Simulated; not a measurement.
Ionisation ladder of terbium, from Tb7+ to Tb12+. Each ion is in the ground configuration listed by NIST, and IE = E(next ion) - E(this ion). Calculated with a radial shooting solver on a logarithmic mesh with Libxc functionals: Dirac Kohn-Sham, PBE, spin-unpolarised, spherical densities, finite nucleus; open shells are shared between the two j in proportion to 2j + 1; Fermi nuclear charge, rms radius 5.06 fm.

| species | configuration | E (hartree) | IE, Delta-SCF (eV) | -e(HOMO) (eV) | HOMO | <r> HOMO (bohr) | IE, NIST (eV) | kind | error (eV) |
|---|---|---|---|---|---|---|---|---|---|
| Tb7+ | [Kr] 4d10 4f7 5s2 5p3 | -11704.7104 | 122.46 | 105.64 | 4f7/2 | 0.750 | 125 | theory | -2.5 |
| Tb8+ | [Kr] 4d10 4f7 5s2 5p2 | -11700.2099 | 137.67 | 124.24 | 4f7/2 | 0.739 | 143 | theory | -5.3 |
| Tb9+ | [Kr] 4d10 4f6 5s2 5p2 | -11695.1505 | 158.54 | 147.59 | 5p3/2 | 1.31 | 168 | theory | -9.5 |
| Tb10+ | [Kr] 4d10 4f6 5s2 5p1 | -11689.3244 | 175.87 | 164.65 | 5p3/2 | 1.29 | 186 | theory | -10.1 |
| Tb11+ | [Kr] 4d10 4f6 5s2 | -11682.8612 | 206.44 | 191.28 | 4f7/2 | 0.694 | 216 | theory | -9.6 |
| Tb12+ | [Kr] 4d10 4f5 5s2 | -11675.2746 | 236.86 | 220.91 | 4f7/2 | 0.671 | 250 | theory | -13.1 |

Reference values: NIST Atomic Spectra Database (exp. = measured, semi-emp. = semi-empirical, theory = theoretical value adopted there). The ionisation energy per charge of the ion left behind rises most, in proportion, at Tb11+ ([Kr] 4d10 4f6 5s2), from 15.989 to 17.203 eV. Spin polarisation and multiplet splitting are left out, so open shells lie too high by an amount that depends on their filling. Sharing an open shell by 2j + 1 raises it above the true ground level by a part of the spin-orbit splitting, which enters the differences from NIST.

Beside tabulated values, note that spin-unpolarised runs miss the spin-polarisation part of the exchange energy of open shells.

Timing: 7 timed runs behind this took 0.07 to 2.6 s of wall time each (median 0.08 s), on one thread (processor not recorded).
